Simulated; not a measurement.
Species: Fm LXXII. Configuration: [Ar] 3d10 4s1. Method: Dirac Kohn-Sham, PBEsol, spin-unpolarised, spherical densities, point nucleus; computed with a radial shooting solver on a logarithmic mesh with Libxc functionals.

Radial electron density D(r) = 4 pi r^2 rho(r):

| r (bohr) | D(r) (e/bohr) |
|---|---|
| 0.0006317 | 21.48 |
| 0.0007122 | 24.89 |
| 0.0007966 | 28.52 |
| 0.0008982 | 32.91 |
| 0.001013 | 37.88 |
| 0.001133 | 43.08 |
| 0.001277 | 49.29 |
| 0.001429 | 55.70 |
| 0.001611 | 63.24 |
| 0.001802 | 70.90 |
| 0.002031 | 79.73 |
| 0.00229 | 89.13 |
| 0.002562 | 98.32 |
| 0.002888 | 108.4 |
| 0.00323 | 118.0 |
| 0.003642 | 127.9 |
| 0.004107 | 137.4 |
| 0.004593 | 145.3 |
| 0.005179 | 152.5 |
| 0.005793 | 157.7 |
| 0.006531 | 161.2 |
| 0.007364 | 162.4 |
| 0.008237 | 161.3 |
| 0.009287 | 158.0 |
| 0.01039 | 153.4 |
| 0.01171 | 147.7 |
| 0.0131 | 142.6 |
| 0.01477 | 138.6 |
| 0.01665 | 137.4 |
| 0.01863 | 139.8 |
| 0.021 | 146.5 |
| 0.02349 | 156.0 |
| 0.02649 | 168.2 |
| 0.02986 | 180.0 |
| 0.0334 | 187.9 |
| 0.03766 | 190.5 |
| 0.04212 | 186.3 |
| 0.0475 | 175.7 |
| 0.05312 | 162.7 |
| 0.0599 | 150.1 |
| 0.06753 | 143.5 |
| 0.07554 | 145.0 |
| 0.08517 | 153.4 |
| 0.09526 | 162.6 |
| 0.1074 | 166.9 |
| 0.1211 | 159.3 |
| 0.1355 | 140.0 |
| 0.1527 | 109.9 |
| 0.1708 | 79.30 |
| 0.1926 | 50.58 |
| 0.2172 | 29.78 |
| 0.2429 | 17.48 |
| 0.2739 | 9.725 |
| 0.3063 | 5.459 |
| 0.3454 | 2.685 |
| 0.3863 | 1.195 |
| 0.4356 | 0.4054 |
| 0.4911 | 0.1053 |
| 0.5493 | 0.02272 |
| 0.6193 | 0.003153 |
| 0.6927 | 0.0003537 |

D(r) has 3 maxima, at r = 0.00736, 0.0371, 0.107 bohr, and minima at 0.0163, 0.0697 bohr, inside which lie 2.14, 10.97 electrons.

Time and hardware: the calculation behind this needed 3.3 s on one thread (processor not recorded).
